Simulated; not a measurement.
Values are calculated unless marked as measured or tabulated.
Question: Lv3+, 113 electrons, occupied as [Rn] 5f14 6d10 7s1 7p2 (not the ground configuration). Code: a radial shooting solver on a logarithmic mesh with Libxc functionals. Model: scalar-relativistic Kohn-Sham, BLYP, spin-polarised, spherical densities, finite nucleus; open shells are filled with parallel spins first (spin-orbit coupling, left out, can overturn this in heavy ions); Fermi nuclear charge, rms radius 6.12 fm (estimated from 0.836 A^(1/3) + 0.57 fm). Some entries of the table are withheld. Estimate them.

| orbital | occ. | eigenvalue (eV) | <r^2> (bohr^2) |
|---|---|---|---|
| 1s up | 1 | -212040.7 | 0.0001233 |
| 1s down | 1 | -212040.7 | 0.0001233 |
| 2s up | 1 | -43996.31 | 0.001784 |
| 2s down | 1 | -43996.27 | 0.001784 |
| 2p up | 3 | -32148.18 | 0.001943 |
| 2p down | 3 | -32148.15 | 0.001943 |
| 3s up | 1 | -11924.91 | 0.01171 |
| 3s down | 1 | -11924.87 | 0.01171 |
| 3p up | 3 | -8780.924 | 0.01456 |
| 3p down | 3 | -8780.889 | 0.01456 |
| 3d up | 5 | -7015.544 | 0.01254 |
| 3d down | 5 | -7015.510 | 0.01254 |
| 4s up | 1 | -3497.070 | 0.05225 |
| 4s down | 1 | -3497.022 | 0.05225 |
| 4p up | 3 | -2481.710 | 0.06799 |
| 4p down | 3 | -2481.658 | 0.06799 |
| 4d up | 5 | -1811.390 | 0.07352 |
| 4d down | 5 | -1811.335 | 0.07352 |
| 4f up | 7 | -1208.207 | 0.06583 |
| 4f down | 7 | -1208.155 | 0.06583 |
| 5s up | 1 | -968.1627 | 0.1987 |
| 5s down | 1 | -968.0798 | 0.1987 |
| 5p up | 3 | -626.8490 | 0.2723 |
| 5p down | 3 | -626.7648 | 0.2723 |
| 5d up | 5 | -379.1025 | 0.3458 |
| 5d down | 5 | -378.9949 | 0.3457 |
| 6s up | 1 | -220.2182 | 0.7865 |
| 6s down | 1 | -220.0184 | 0.7862 |
| 5f up | 7 | -154.9891 | 0.4728 |
| 5f down | 7 | -154.8513 | 0.4725 |
| 6p up | 3 | -123.4863 | (1) |
| 6p down | 3 | -123.2081 | (2) |
| 6d up | 5 | -55.1534 | 2.172 |
| 6d down | 5 | -54.4013 | 2.131 |
| 7s up | 1 | -49.1973 | 3.905 |
| 7s down | 0 | -47.6320 | 3.876 |
| 7p up | 2 | -29.6583 | 6.982 |
| 7p down | 0 | -28.0206 | 7.195 |

Answer: 
(1) 6p up <r^2> (bohr^2): 1.228
(2) 6p down <r^2> (bohr^2): 1.222

Timing: the calculation behind this took 0.37 s of wall time on one thread (processor not recorded).
